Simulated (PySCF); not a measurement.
A series of related molecules.

All values: PBE0/pcSseg-1 (PySCF) at GFN2-xTB geometries, gas phase, one conformer each.

(1) Rank by HOMO–LUMO gap, highest first.
A. `C=CC[SiH2]O/C(C#N)=C\C`
B. `O=C[SiH2]O/C(=C\C)C#N`
C. `C/C=C(/C#N)O[SiH2]C1CC1`
D. `C/C=C(\C#N)O[SiH2]OC`
E. `C/C=C(\C#N)O[SiH2]C(C)=O`

(2) Rank by LUMO energy, highest first.
A. `C=C(C)[SiH2]O/C(C#N)=C/C`
B. `C/C=C(/C#N)O[SiH2]C=O`
C. `C/C=C(\C#N)O[SiH2]C(C)=O`
D. `C/C=C(/C#N)O[SiH2]OC=O`

(3) Rank by HOMO energy, highest first.
A. `C=N[SiH2]O/C(C#N)=C/C`
B. `C/C=C(/C#N)O[SiH2]OC=O`
C. `C/C=C(\C#N)O[SiH2]OC`

Results:

(1) D (6.26 eV), C (6.14 eV), A (5.98 eV), E (5.69 eV), B (5.46 eV).

(2) A (-1.07 eV), D (-1.28 eV), C (-1.44 eV), B (-1.83 eV).

(3) A (-7.08 eV), C (-7.31 eV), B (-7.53 eV).

All values together:

```csv
SMILES,change,formula,μ (D),HOMO (eV),LUMO (eV),lowest IAO charge (e),highest IAO charge (e),lowest Hirshfeld charge (e),highest Hirshfeld charge (e)
C/C=C(\C#N)O[SiH3],parent,C4H7NOSi,4.57,-7.35,-1.11,-0.578 (O),+0.868 (Si),-0.204 (N),+0.398 (Si)
C=CC[SiH2]O/C(C#N)=C\C,H on Si replaced by allyl,C7H11NOSi,2.97,-7.04,-1.06,-0.579 (O),+1.002 (Si),-0.204 (N),+0.410 (Si)
CC#C[SiH2]O/C(C#N)=C/C,H on Si replaced by propynyl,C7H9NOSi,2.75,-7.09,-1.03,-0.580 (O),+1.014 (Si),-0.203 (N),+0.412 (Si)
C=C(C)[SiH2]O/C(C#N)=C/C,H on Si replaced by isopropenyl,C7H11NOSi,4.33,-7.30,-1.07,-0.573 (O),+0.988 (Si),-0.205 (N),+0.397 (Si)
C/C=C(/C#N)O[SiH2]OC=O,H on Si replaced by OCHO,C5H7NO3Si,4.01,-7.53,-1.28,-0.587 (O),+1.204 (Si),-0.249 (O),+0.470 (Si)
C/C=C(\C#N)O[SiH2]CC,H on Si replaced by C2H5,C6H11NOSi,4.28,-7.27,-1.03,-0.575 (O),+0.997 (Si),-0.206 (N),+0.406 (Si)
C/C=C(/C#N)O[SiH2]COC,H on Si replaced by CH2OCH3,C6H11NO2Si,4.80,-7.23,-1.08,-0.588 (O),+1.026 (Si),-0.205 (N),+0.405 (Si)
C/C=C(\C#N)O[SiH2]C(C)=O,H on Si replaced by COCH3,C6H9NO2Si,3.15,-7.12,-1.44,-0.587 (O),+0.931 (Si),-0.224 (O),+0.399 (Si)
C/C=C(\C#N)O[SiH2]OC,H on Si replaced by OCH3,C5H9NO2Si,5.45,-7.31,-1.04,-0.631 (O),+1.228 (Si),-0.222 (O),+0.450 (Si)
C/C=C(/C#N)O[SiH2]C=O,H on Si replaced by CHO,C5H7NO2Si,3.88,-7.29,-1.83,-0.589 (O),+0.964 (Si),-0.207 (O),+0.410 (Si)
C=N[SiH2]O/C(C#N)=C/C,H on Si replaced by N=CH2,C5H8N2OSi,1.03,-7.08,-1.29,-0.582 (O),+1.105 (Si),-0.240 (N),+0.422 (Si)
C/C=C(/C#N)O[SiH2]C1CC1,H on Si replaced by cPr,C7H11NOSi,3.87,-7.16,-1.02,-0.580 (O),+1.017 (Si),-0.206 (N),+0.405 (Si)
```

Conformers: `[CH3:1]/[CH:2]=[C:3](\[C:4]#[N:5])[O:6][SiH3:7]` with C2–C3–O6–Si7 -3°; `[CH2:1]=[CH:2][CH2:3][SiH2:4][O:5]/[C:6]([C:7]#[N:8])=[CH:9]\[CH3:10]` with C1–C2–C3–Si4 -104°, C2–C3–Si4–O5 45°, C3–Si4–O5–C6 50°, Si4–O5–C6–C7 9°; `[CH3:1][C:2]#[C:3][SiH2:4][O:5]/[C:6]([C:7]#[N:8])=[CH:9]/[CH3:10]` with C3–Si4–O5–C6 59°, Si4–O5–C6–C7 15°; `[CH2:1]=[C:2]([CH3:3])[SiH2:4][O:5]/[C:6]([C:7]#[N:8])=[CH:9]/[CH3:10]` with C1–C2–Si4–O5 -6°, C2–Si4–O5–C6 180°, Si4–O5–C6–C7 176°; `[CH3:1]/[CH:2]=[C:3](/[C:4]#[N:5])[O:6][SiH2:7][O:8][CH:9]=[O:10]` with C2–C3–O6–Si7 174°, C3–O6–Si7–O8 56°, O6–Si7–O8–C9 173°, Si7–O8–C9–O10 -2°; `[CH3:1]/[CH:2]=[C:3](\[C:4]#[N:5])[O:6][SiH2:7][CH2:8][CH3:9]` with C2–C3–O6–Si7 2°, C3–O6–Si7–C8 178°, O6–Si7–C8–C9 -177°; `[CH3:1]/[CH:2]=[C:3](/[C:4]#[N:5])[O:6][SiH2:7][CH2:8][O:9][CH3:10]` with C2–C3–O6–Si7 -179°, C3–O6–Si7–C8 180°, O6–Si7–C8–O9 -178°, Si7–C8–O9–C10 180°; `[CH3:1]/[CH:2]=[C:3](\[C:4]#[N:5])[O:6][SiH2:7][C:8]([CH3:9])=[O:10]` with C2–C3–O6–Si7 -7°, C3–O6–Si7–C8 -179°, O6–Si7–C8–C9 -5°; `[CH3:1]/[CH:2]=[C:3](\[C:4]#[N:5])[O:6][SiH2:7][O:8][CH3:9]` with C2–C3–O6–Si7 0°, C3–O6–Si7–O8 180°, O6–Si7–O8–C9 -179°; `[CH3:1]/[CH:2]=[C:3](/[C:4]#[N:5])[O:6][SiH2:7][CH:8]=[O:9]` with C2–C3–O6–Si7 -176°, C3–O6–Si7–C8 180°, O6–Si7–C8–O9 177°; `[CH2:1]=[N:2][SiH2:3][O:4]/[C:5]([C:6]#[N:7])=[CH:8]/[CH3:9]` with C1–N2–Si3–O4 -127°, N2–Si3–O4–C5 55°, Si3–O4–C5–C6 4°; `[CH3:1]/[CH:2]=[C:3](/[C:4]#[N:5])[O:6][SiH2:7][CH:8]1[CH2:9][CH2:10]1` with C2–C3–O6–Si7 -179°, C3–O6–Si7–C8 180°, O6–Si7–C8–C9 -144°.

Give the shifts from the parent, `C/C=C(\C#N)O[SiH3]`.

```json
{"SMILES": "C=CC[SiH2]O/C(C#N)=C\\C", "change in μ (D)": "-1.60", "change in HOMO (eV)": "+0.31", "change in LUMO (eV)": "+0.05"}
{"SMILES": "CC#C[SiH2]O/C(C#N)=C/C", "change in μ (D)": "-1.82", "change in HOMO (eV)": "+0.26", "change in LUMO (eV)": "+0.08"}
{"SMILES": "C=C(C)[SiH2]O/C(C#N)=C/C", "change in μ (D)": "-0.24", "change in HOMO (eV)": "+0.05", "change in LUMO (eV)": "+0.04"}
{"SMILES": "C/C=C(/C#N)O[SiH2]OC=O", "change in μ (D)": "-0.56", "change in HOMO (eV)": "-0.18", "change in LUMO (eV)": "-0.17"}
{"SMILES": "C/C=C(\\C#N)O[SiH2]CC", "change in μ (D)": "-0.29", "change in HOMO (eV)": "+0.08", "change in LUMO (eV)": "+0.08"}
{"SMILES": "C/C=C(/C#N)O[SiH2]COC", "change in μ (D)": "+0.23", "change in HOMO (eV)": "+0.12", "change in LUMO (eV)": "+0.03"}
{"SMILES": "C/C=C(\\C#N)O[SiH2]C(C)=O", "change in μ (D)": "-1.42", "change in HOMO (eV)": "+0.23", "change in LUMO (eV)": "-0.33"}
{"SMILES": "C/C=C(\\C#N)O[SiH2]OC", "change in μ (D)": "+0.88", "change in HOMO (eV)": "+0.04", "change in LUMO (eV)": "+0.07"}
{"SMILES": "C/C=C(/C#N)O[SiH2]C=O", "change in μ (D)": "-0.69", "change in HOMO (eV)": "+0.06", "change in LUMO (eV)": "-0.72"}
{"SMILES": "C=N[SiH2]O/C(C#N)=C/C", "change in μ (D)": "-3.54", "change in HOMO (eV)": "+0.27", "change in LUMO (eV)": "-0.18"}
{"SMILES": "C/C=C(/C#N)O[SiH2]C1CC1", "change in μ (D)": "-0.70", "change in HOMO (eV)": "+0.19", "change in LUMO (eV)": "+0.09"}
```

Run times: 12 timed runs behind this (PBE0/pcSseg-1 NMR shielding; inputs of 14 to 21 atoms) needed 40 s to 2.1 min of wall time each (median 79 s), on one thread of various Arm Neoverse and Intel Xeon processors. The hosts were shared, so the times are rough.
